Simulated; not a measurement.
All-electron atom: Sg10+ in [Rn] 5f10. Method: Dirac Kohn-Sham, LB94 model potential, spin-unpolarised, spherical densities, finite nucleus; open shells fill j = l - 1/2 first; Fermi nuclear charge, rms radius 5.97 fm (estimated from 0.836 A^(1/3) + 0.57 fm); computed with a radial shooting solver on a logarithmic mesh with Libxc functionals.

Normalised radial functions P(r) = r R(r) (large component), r in bohr:

| r | 5d5/2 | 6s1/2 |
|---|---|---|
| 0.001717 | 0.0002 | 0.1598 |
| 0.002624 | 0.0005 | 0.1806 |
| 0.004042 | 0.0017 | 0.1842 |
| 0.006225 | 0.0054 | 0.1512 |
| 0.009513 | 0.0166 | 0.0623 |
| 0.01465 | 0.0485 | -0.0886 |
| 0.02257 | 0.1290 | -0.2394 |
| 0.03449 | 0.2911 | -0.2337 |
| 0.05312 | 0.5221 | 0.0605 |
| 0.08118 | 0.5921 | 0.3675 |
| 0.125 | 0.0970 | 0.0493 |
| 0.1926 | -0.7386 | -0.5074 |
| 0.2943 | -0.5057 | 0.1275 |
| 0.4533 | 0.9601 | 0.6644 |
| 0.6983 | 1.3824 | -0.6364 |
| 1.067 | 0.5680 | -1.1827 |
| 1.644 | 0.0709 | -0.4201 |
| 2.511 | 0.0019 | -0.0342 |
| 3.869 | 0.0000 | -0.0003 |

5d5/2: eigenvalue -361.55 eV, 2 radial nodes at r = 0.131, 0.346 bohr, <r> = 0.662 bohr, 90 % of the charge inside 0.954 bohr. 6s1/2: eigenvalue -254.86 eV, 5 radial nodes at r = 0.0116, 0.0497, 0.129, 0.280, 0.586 bohr, <r> = 1.02 bohr, 90 % of the charge inside 1.43 bohr.

Timing: the calculation behind this took 0.24 s (wall time) on one thread (processor not recorded).
